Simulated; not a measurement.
Input:
A basis named .json is the Basis Set Exchange file of that set.

Input:
```yaml
crystal:
  periodic: [false, false, false]
  atoms:
    - {symbol: K, position_ang: [-0.00000000, -0.00000000, -1.27568738]}
    - {symbol: Cl, position_ang: [0.00000000, 0.00000000, 1.42576825]}
basis:
  gaussian:
    orbitals: def2-QZVPPD.json
    fitting: {mean_field: def2-universal-jkfit, correlation: def2-QZVPPD-RIFIT.json}
magnetization: {spin_polarized: true, initial_magnetization: 2}
correlation: {method: mp2, electrons: outside_noble_gas}
```

Task: Predict the final energy.

Result: -1058.81146 Eh (RI-MP2/def2-QZVPPD). The basis has 149 functions.

This state (charge 0, triplet) is run at the relaxed geometry of the species with charge 0 and multiplicity 1, and is a spin state other than that species' own.
